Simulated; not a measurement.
`N[SiH](F)[O][SbH2]` + H–F → `N[SiH](F)F` + `[OH][SbH2]` at 700 K and 1 bar (ligand exchange at the Si–O bond).

Computed with an electronic-structure code on PBE0-D4/def2-TZVP structures; ΔE is electronic, products minus reactants. CCSD(T)/CBS is the MP2 limit (def2-TZVPP, def2-QZVPP) plus CCSD(T) − MP2 in def2-TZVPP, frozen cores. This one scheme is used for every species. Elements past krypton have def2 core potentials. For Sb outer-core shells are correlated without core-valence functions, which leaves a few kJ/mol of doubt a bond. Each species was taken in one conformer, which may not be the lowest.

| species | CCSD(T)/CBS energy (Eh) | H − E (kJ/mol) | S (J/(mol·K)) |
| --- | --- | --- | --- |
| `N[SiH](F)[O][SbH2]` | -761.92621 | 233.9 | 512.6 |
| H–F | -100.39570 | 45.2 | 198.5 |
| `N[SiH](F)F` | -545.34917 | 165.4 | 392.8 |
| `[OH][SbH2]` | -316.98030 | 111.4 | 336.4 |

H − E and S are ideal-gas, rigid-rotor, harmonic terms from PBE0-D4/def2-TZVP, for one conformer and one mirror image of each species. 1 Eh = 2625.50 kJ/mol, R = 8.31446 J/(mol·K).

Problem. By hand: ΔE, ΔH, ΔS and ΔG.

Solution. ΔE = (-545.34917) + (-316.98030) − (-761.92621) − (-100.39570) = -0.00756 Eh = -19.8 kJ/mol. Δ(H − E) = 165.4 + 111.4 − 233.9 − 45.2 = -2.3, so ΔH = -22.1 kJ/mol. ΔS = 392.8 + 336.4 − 512.6 − 198.5 = 18.1 J/(mol·K). ΔG = -22.1 − 700 × (18.1)/1000 = -34.8 kJ/mol.

Problem. By hand: the equilibrium constant, and the temperature at which ΔG would vanish if ΔH and ΔS stayed fixed.

Solution. log₁₀ K = −ΔG/(RT ln 10) = 2.6. ΔH and −TΔS have one sign here, so there is no such temperature.

TΔS isn't small against ΔH here. A doubt of 5 kJ/mol in ΔE shifts log₁₀ K by 0.4 here. Other conformers and mirror images would add mixing entropy, several J/(mol·K) or more a flexible species. Modes under 60 cm⁻¹, often nearly free rotors, make the harmonic entropy too high. These are equilibria of isolated gas molecules and say nothing of rates. Largest T1 diagnostic: 0.014 (customary marks: 0.02 for closed shells, 0.045 for open ones).

Wall-clock times of runs on species here (2 to 10 atoms): PBE0-D4/def2-TZVPP single point (4 runs), 0.15 to 3.9 s each on 2 to 4 threads; CCSD(T)/def2-TZVPP single point (4 runs), 0.25 s to 5.7 min each on 2 to 4 threads, plus one NVIDIA H100 GPU for one of the runs; MP2/def2-QZVPP single point (2 runs), 4.6 to 25 s each on 2 to 4 threads; PBE0-D4/def2-TZVP vibrational analysis (4 runs), 1.2 s to 3.2 min each on 2 to 4 threads. They ran on AMD EPYC 7R13 or Arm Neoverse V1 (where recorded). Some hosts and some GPUs were shared, and the program was a development build.
